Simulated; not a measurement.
Neutral moscovium, configuration [Rn] 5f14 6d10 7s2 7p2 6f1 (a chosen configuration; the ground configuration is not known). All-electron calculation, scalar-relativistic Kohn-Sham, PBEsol, spin-unpolarised, spherical densities, finite nucleus; Fermi nuclear charge, rms radius 6.1 fm (estimated from 0.836 A^(1/3) + 0.57 fm). Program: a radial shooting solver on a logarithmic mesh with Libxc functionals.

Normalised radial functions P(r) = r R(r), r in bohr:

| r | 6s | 6d |
|---|---|---|
| 0.0005249 | 0.1296 | 0.0000 |
| 0.000919 | 0.1670 | 0.0000 |
| 0.001596 | 0.2011 | 0.0001 |
| 0.002794 | 0.2154 | 0.0005 |
| 0.004892 | 0.1747 | 0.0022 |
| 0.008496 | 0.0381 | 0.0084 |
| 0.01487 | -0.1880 | 0.0310 |
| 0.02604 | -0.2901 | 0.0965 |
| 0.04522 | 0.0683 | 0.2138 |
| 0.07917 | 0.3994 | 0.2209 |
| 0.1375 | -0.3824 | -0.1630 |
| 0.2407 | 0.0009 | -0.2343 |
| 0.4214 | 0.5638 | 0.4793 |
| 0.7318 | -1.2634 | -0.2065 |
| 1.281 | -0.6141 | -0.9605 |
| 2.225 | -0.0325 | -0.4525 |
| 3.895 | -0.0001 | -0.0561 |
| 6.819 | 0.0000 | -0.0011 |
| 11.84 | 0.0000 | 0.0000 |
| 20.73 | 0.0000 | 0.0000 |
| 36.3 | 0.0000 | 0.0000 |

6s: eigenvalue -182.44 eV, 5 radial nodes at r = 0.00943, 0.0422, 0.111, 0.241, 0.498 bohr, <r> = 0.861 bohr, 90 % of the charge inside 1.21 bohr. 6d: eigenvalue -27.577 eV, 3 radial nodes at r = 0.114, 0.289, 0.669 bohr, <r> = 1.46 bohr, 90 % of the charge inside 2.16 bohr.

The run behind this took 0.31 s on one thread (processor not recorded).
